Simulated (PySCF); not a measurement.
Finite-field polarisability of N²⁺ (nitrogen, charge +2)

[He] 2s2 2p1, 2P determinant. All numbers are calculated (PySCF 2.14, no relativity, point nucleus, in def2-QZVPPD). Frozen: 1s2. Energy changes in a uniform field (μhartree):

```json
{"axis": "x", "F (au)": "0.0084", "HF": "-99.572", "MP2": "-91.224", "CCSD": "-88.604", "CCSD(T)": "-88.523"}
{"axis": "x", "F (au)": "0.0168", "HF": "-398.258", "MP2": "-364.967", "CCSD": "-354.441", "CCSD(T)": "-354.114"}
{"axis": "y", "F (au)": "0.009", "HF": "-100.861", "MP2": "-95.388", "CCSD": "-91.749", "CCSD(T)": "-91.685"}
{"axis": "y", "F (au)": "0.018", "HF": "-403.407", "MP2": "-381.539", "CCSD": "-366.987", "CCSD(T)": "-366.730"}
```

By symmetry the remaining axis equals x.

Q: Derive α along x at CCSD(T) from the two fields.

A: With ΔE = −αF²/2 − γF⁴/24, α = −(16 ΔE(F) − ΔE(2F))/(6F²) = 2.509 bohr³.

Q: And the mean polarisability at each level?

A: The components xx, yy, zz at CCSD(T) are 2.509, 2.264, 2.509, the third axis being equal by symmetry to one of the two computed. Means: HF 2.712, MP2 2.509, CCSD 2.429, CCSD(T) 2.427 bohr³.
